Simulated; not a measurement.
The gradient vanishes at this geometry of C4H7F (drawn as C/C=C(/C)F) (point group Cs).

```xyz
12

C      1.9493     0.1367     0.0635
C      0.5693    -0.3487    -0.2461
C     -0.5408     0.2383     0.1705
C     -1.9552    -0.1620    -0.0806
F     -0.4381     1.3537     0.9284
H      2.1112     1.1514    -0.3103
H      2.1335     0.1626     1.1409
H      2.7014    -0.5097    -0.3885
H      0.4443    -1.2398    -0.8509
H     -2.6274     0.5422     0.4089
H     -2.1628    -1.1592     0.3120
H     -2.1848    -0.1654    -1.1479
```
Charge 0, spin multiplicity 1.

Q: Is this stationary point a minimum or a saddle point for PBE0-D3(BJ)/def2-TZVP, restricted? Give the evidence from the Hessian.

A: Saddle of order 2, 214i, 137i cm⁻¹. Vibrational wavenumbers (cm⁻¹): 214i, 137i, 217, 228, 407, 564, 592, 815, 837, 971, 1037, 1054, 1055, 1117, 1220, 1336, 1403, 1413, 1474, 1479, 1480, 1485, 1785, 3050, 3065, 3105, 3129, 3142, 3157, 3199. The lowest imaginary mode moves mainly H11, H12, H10. Stepping along it and relaxing lowers the energy by 3.58 kcal/mol: the bonds are kept (that point against this one: another conformation, C–C–C–H torsions 0/121° against 0/60/180°), and the point group is then Cs (minimum). The finite-difference Hessian keeps the D3 coordination weights fixed.
